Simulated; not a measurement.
A nudged elastic band was laid between two geometries of C₂H₅ClOSi (10 atoms, charge 0, multiplicity 1).

Method: UKS PBE-D4/def2-SVP.

| Quantity | Value |
| --- | --- |
| movable images | 7 |
| climbing image | yes |
| spring | 5.0 eV/Å² |
| optimiser | quadratic models (default) |
| start path | through a guess of the saddle point |
| force threshold | 0.05 eV/Å |
| iteration limit | 55 |
| end points | relaxed |

Initial state:

```xyz
10
Properties=species:S:1:pos:R:3
O -1.822 -0.053 1.089
C -1.193 0.832 0.546
C 0.245 0.653 0.091
Si 0.662 -1.179 -0.332
Cl 0.583 1.733 -1.321
H -1.632 1.854 0.343
H 0.904 0.992 0.922
H -0.332 -1.670 -1.341
H 0.622 -2.015 0.913
H 2.047 -1.198 -0.908
```

Final state:

```xyz
10
Properties=species:S:1:pos:R:3
O -1.430 0.765 1.301
C -1.128 0.917 0.013
C 0.335 0.759 -0.112
Si 0.627 -1.139 -0.390
Cl 0.995 1.559 -1.592
H -2.406 0.803 1.370
H 0.944 1.077 0.767
H -0.112 -1.585 -1.613
H 0.152 -1.894 0.821
H 2.107 -1.313 -0.562
```

Q: What changes between the two ends?

A: Bonds broken: C2–H6. Bonds formed: O1–H6.

Q: Give the energies along the band, and the barrier.

A: The forces met the threshold. The highest image is number 5 of 0 to 8, 329.6 kJ/mol above the first end and 110.0 kJ/mol above the last; the last end lies 219.5 kJ/mol above the first. A structure lower than the first end lies on the path between it and the top, so the climb from that side starts below the end, which may itself be a saddle point or a shallow side well. Neighbouring images differ by up to 2.4 eV, so the band resolves the path poorly. A vibrational analysis at the climbing image gives one clearly imaginary mode, 1793i cm⁻¹: a first-order saddle point. The orbitals stay closed-shell, which can raise the energy where a bond breaks towards radicals; this wasn't checked here.

```tsv
image	path coordinate (Å)	energy (kJ/mol)	C2–H6 (Å)	O1–H6 (Å)
0	0.00	0.0	1.13	2.06
1	0.57	0.0	1.13	2.06
2	1.15	-0.9	1.13	2.06
3	1.72	2.1	1.13	2.04
4	2.29	96.6	1.11	1.75
5	2.86	329.6	1.27	1.18
6	3.19	266.2	1.56	0.99
7	3.51	223.0	1.81	0.98
8	3.84	219.5	1.87	0.98
```

Q: What is the geometry of the highest image?

A: 
```xyz
10
Properties=species:S:1:pos:R:3:forces:R:3
O -1.460 0.703 1.527 0.00 0.00 0.00
C -1.105 0.917 0.268 0.00 0.00 0.00
C 0.332 0.722 -0.039 0.00 0.00 0.00
Si 0.632 -1.159 -0.389 0.00 0.00 0.00
Cl 0.870 1.619 -1.505 0.00 0.00 0.00
H -2.291 0.957 0.729 0.00 0.00 0.00
H 0.963 1.017 0.833 0.00 0.00 0.00
H -0.211 -1.568 -1.558 0.00 0.00 0.00
H 0.263 -1.948 0.835 0.00 0.00 0.00
H 2.091 -1.311 -0.698 0.00 0.00 0.00
```

The band took 24 iterations and roughly 13 core-minutes.

Time of the run: 6.8 min on 2 threads of AMD EPYC 7R43 64-Core Processor (Zen 3), with other jobs on the host, peak memory 0.18 GiB.
